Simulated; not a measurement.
Results of a calculation; reference values are marked as such.
Species: Cr2+. Configuration: [Ar] 3d3 4s1 (not the ground configuration).

Level of theory: Dirac Kohn-Sham, PBE, spin-unpolarised, spherical densities, finite nucleus; open shells fill j = l - 1/2 first; Fermi nuclear charge, rms radius 3.6452 fm (a radial shooting solver on a logarithmic mesh with Libxc functionals).

Energy parts (eV):
total: -28557.991
kinetic: 28896.010
electron-nucleus: -67602.391
Hartree: 11449.136
exchange-correlation: -1300.745

Orbitals (lengths in bohr, moments of r in powers of bohr):
1s1/2: occ. 2; eigenvalue (eV) -5908.009; <r^2> 0.005432; <r^4> 0.00007593; <r> 0.06355
2s1/2: occ. 2; eigenvalue (eV) -696.3118; <r^2> 0.1015; <r^4> 0.01806; <r> 0.2930
2p1/2: occ. 2; eigenvalue (eV) -595.5429; <r^2> 0.08202; <r^4> 0.01380; <r> 0.2580
2p3/2: occ. 4; eigenvalue (eV) -586.9023; <r^2> 0.08371; <r^4> 0.01432; <r> 0.2608
3s1/2: occ. 2; eigenvalue (eV) -101.7406; <r^2> 0.9106; <r^4> 1.332; <r> 0.8891
3p1/2: occ. 2; eigenvalue (eV) -73.5283; <r^2> 1.028; <r^4> 1.823; <r> 0.9358
3p3/2: occ. 4; eigenvalue (eV) -72.4629; <r^2> 1.046; <r^4> 1.887; <r> 0.9439
3d3/2: occ. 3; eigenvalue (eV) -28.5191; <r^2> 1.632; <r^4> 6.102; <r> 1.136
3d5/2: occ. 0; eigenvalue (eV) -28.4123; <r^2> 1.642; <r^4> 6.172; <r> 1.139
4s1/2: occ. 1; eigenvalue (eV) -20.7394; <r^2> 7.540; <r^4> 85.99; <r> 2.582
4p1/2: occ. 0; eigenvalue (eV) -15.2224; <r^2> 10.32; <r^4> 163.4; <r> 3.016
4p3/2: occ. 0; eigenvalue (eV) -15.1167; <r^2> 10.45; <r^4> 167.2; <r> 3.035

The highest occupied level is 4s1/2 at -20.739 eV. The configuration is held as typed, so some empty levels lie below it. The density falls to 0.001 e/bohr^3 at r = 3.72 bohr. Summed over all electrons, <r^2> = 21.21 bohr^2, which gives a Langevin (diamagnetic) susceptibility term of -16.8 x 10^-6 cm^3/mol.

The calculation behind this took 0.13 s (wall time) on one thread (processor not recorded).
